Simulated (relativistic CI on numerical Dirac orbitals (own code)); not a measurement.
## Sg L: sensitivity of the levels to the model

Base calculation: Dirac-Coulomb-Breit CI, orbitals from a KLI potential per configuration, model QED, unscaled Slater integrals.

CI space (outside the closed core [Ar] 3d10): 4s²4p⁶4d¹⁰4f¹¹, 4s²4p⁶4d⁹4f¹², 4s²4p⁶4d¹⁰4f¹⁰5s, 4s²4p⁶4d⁸4f¹³, 4s²4p⁶4d¹⁰4f⁹5s², 4s²4p⁵4d¹⁰4f¹², 4s²4p⁶4d¹⁰4f¹⁰5p, 4s²4p⁶4d¹⁰4f⁹5s5p, 4s²4p⁶4d⁹4f¹¹5s, 4s²4p⁶4d¹⁰4f¹⁰5d, 4s²4p⁴4d¹⁰4f¹³, 4s²4p⁶4d⁹4f¹⁰5s², 4s²4p⁶4d¹⁰4f⁹5p², 4s4p⁶4d¹⁰4f¹², 4s²4p⁵4d⁹4f¹³, 4s²4p⁶4d¹⁰4f¹⁰6s, 4p⁶4d¹⁰4f¹³, 4s4p⁶4d⁹4f¹³, 4s4p⁵4d¹⁰4f¹³, 4s4p⁶4d¹⁰4f¹¹5s, 4p⁶4d¹⁰4f¹²5s, 4p⁶4d¹⁰4f¹²5p. Levels of other configurations are missing.

Variants: (1) Breit term removed; (2) only the first 3 configurations. Shifts of the energy above 4s²4p⁶4d¹⁰4f¹¹ ⁴I°15/2, in cm⁻¹, for the lowest level and the first level of each name with at least 55 % of one term (blank where a level changes its place among those of its configuration and J or its character, or is not in the variant):

| Level | Base | Δ(1) | Δ(2) |
| --- | --- | --- | --- |
| 4s²4p⁶4d¹⁰4f¹¹ ⁴I°15/2 | 0 | 0 | 0 |
| 4s²4p⁶4d¹⁰4f¹¹ ²D°5/2 | 128448 | -7360 | +6439 |
| 4s²4p⁶4d¹⁰4f¹¹ ⁴I°13/2 | 214760 | +4736 | -136 |
| 4s²4p⁶4d¹⁰4f¹¹ ⁴F°7/2 | 272131 | +617 | +2874 |
| 4s²4p⁶4d¹⁰4f¹¹ ²K°15/2 | 279667 | +7301 | -8 |
| 4s²4p⁶4d¹⁰4f¹¹ ⁴G°9/2 | 300055 | +666 | +3005 |
| 4s²4p⁶4d¹⁰4f¹¹ ²P°1/2 | 319803 | -958 | +7013 |
| 4s²4p⁶4d¹⁰4f¹¹ ²I°13/2 | 327033 | +6335 | +1818 |
| 4s²4p⁶4d¹⁰4f¹¹ ²L°17/2 | 343157 | +10292 | -901 |
| 4s²4p⁶4d¹⁰4f¹¹ ⁴D°7/2 | 349297 | -530 | +4522 |
| 4s²4p⁶4d¹⁰4f¹¹ ²G°7/2 | 438467 | +759 | +4961 |
| 4s²4p⁶4d¹⁰4f¹¹ ⁴I°11/2 | 453394 | +9882 | +787 |
| 4s²4p⁶4d¹⁰4f¹¹ ²K°13/2 | 524976 | +12922 | +971 |
| 4s²4p⁶4d¹⁰4f¹¹ ²L°15/2 | 557007 | +14996 | -622 |

At this charge energies of transitions that change n are usually good to better than 1 %, and those within a shell (Δn = 0) to a few per cent.

Ionisation energy from the two ground configurations alone: base 2691.59 eV; Breit term removed 2692.36 eV.

LS names give the leading component of a level, which can be under half, so a name can repeat, a term be missing and a line seem to break the LS rules.

Run times: 3 timed runs behind this took 0.44 to 17 s of wall time each, on one thread (processor not recorded).
